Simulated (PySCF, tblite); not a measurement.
Isomers of C6H14O2Si, one GFN2-xTB conformer each. Single-point energies are computed at PBE0/pcSseg-1 (PySCF, gas phase, no added dispersion term), electronic only.

Task: Rank them by PBE0/pcSseg-1 energy, lowest first (kJ/mol).
A. `[CH3:1][C:2]([CH3:3])([CH3:4])[C:5](=[O:6])[CH2:7][SiH2:8][OH:9]` with C2–C5–C7–Si8 114°, C5–C7–Si8–O9 43°, C7–Si8–O9–H -11°
B. `[CH3:1][Si@H:2]([CH:3]=[O:4])[O:5][C:6]([CH3:7])([CH3:8])[CH3:9]` with C1–Si2–C3–O4 -136°, C1–Si2–O5–C6 165°
C. `[CH3:1][O:2][C@H:3]([O:4][CH:5]1[CH2:6][CH2:7]1)[SiH2:8][CH3:9]` with C1–O2–C3–O4 -83°, O2–C3–O4–C5 80°, C3–O4–C5–C6 -110°, O2–C3–Si8–C9 59°
D. `[CH3:1][O:2][CH2:3][C@@H:4]1[CH2:5][CH2:6][CH2:7][O:8][SiH2:9]1` with C1–O2–C3–C4 -175°, O2–C3–C4–C5 172°, C3–C4–C5–C6 -178°, C4–C5–C6–C7 69°, C5–C6–C7–O8 -61°, C6–C7–O8–Si9 46°
E. `[CH3:1][CH:2]([CH3:3])[C@@H:4]([CH3:5])[SiH2:6][O:7][CH:8]=[O:9]` with C1–C2–C4–C5 64°, C2–C4–Si6–O7 32°, C4–Si6–O7–C8 62°, Si6–O7–C8–O9 2°

Result: A (0.0), E (11.4), B (64.9), D (95.4), C (296.5).

As drawn, the lowest has a C=O bond, an O–H bond and an Si–O bond, which the highest lacks; the highest has a three-membered ring, which the lowest lacks. GFN2-xTB itself gives, in the same order: 0.0, 6.8, 104.2, 17.4, 264.3. Both levels put the same isomer lowest; measured from each level's own lowest isomer, the values differ by up to 78.0 kJ/mol (COC[C@@H]1CCCO[SiH2]1: 17.4 against 95.4).

Task: Which frontier levels, dipoles and rotational constants go with these structures?

Result: 
```tsv
SMILES	HOMO (eV, PBE0/pcSseg-1)	LUMO (eV)	dipole (D)	A, B, C (MHz)
CC(C)(C)C(=O)C[SiH2]O	-7.40	-0.79	3.48	2370, 854.4, 788.9
CC(C)[C@@H](C)[SiH2]OC=O	-8.18	-0.04	1.78	1843, 930.6, 817.0
C[Si@H](C=O)OC(C)(C)C	-6.73	-1.36	1.49	1784, 1030, 798.2
COC[C@@H]1CCCO[SiH2]1	-7.37	1.07	2.72	2932, 800.9, 662.6
CO[C@H](OC1CC1)[SiH2]C	-7.09	1.29	1.95	1910, 865.0, 698.3
```

Task: What happens when harmonic zero-point energies from GFN2-xTB frequencies are added?

Result: 
| SMILES | ZPE (kJ/mol) | electronic (kJ/mol) | with ZPE (kJ/mol) |
| --- | --- | --- | --- |
| CC(C)(C)C(=O)C[SiH2]O | 492.6 | 0.0 | 0.0 |
| CC(C)[C@@H](C)[SiH2]OC=O | 495.5 | 11.4 | 14.3 |
| C[Si@H](C=O)OC(C)(C)C | 492.4 | 64.9 | 64.7 |
| COC[C@@H]1CCCO[SiH2]1 | 501.6 | 95.4 | 104.3 |
| CO[C@H](OC1CC1)[SiH2]C | 486.8 | 296.5 | 290.7 |

The zero-point energies span 14.8 kJ/mol. The order is unchanged.

Task: As an exercise, what shares would exp(−E/RT) give at 298.15 K from these electronic energies alone (no entropy, no degeneracies)?

Result: RT = 2.479 kJ/mol: CC(C)(C)C(=O)C[SiH2]O 99.0 %, CC(C)[C@@H](C)[SiH2]OC=O 1.0 %, C[Si@H](C=O)OC(C)(C)C under 0.1 %, COC[C@@H]1CCCO[SiH2]1 under 0.1 %, CO[C@H](OC1CC1)[SiH2]C under 0.1 %.

Wall time of the runs with 23 atoms in the input: PBE0/pcSseg-1 NMR shielding in PySCF (5 runs), 57 to 96 s each. They ran on one thread of Arm Neoverse N1 or Arm Neoverse V1. The hosts were shared, so the times are rough.
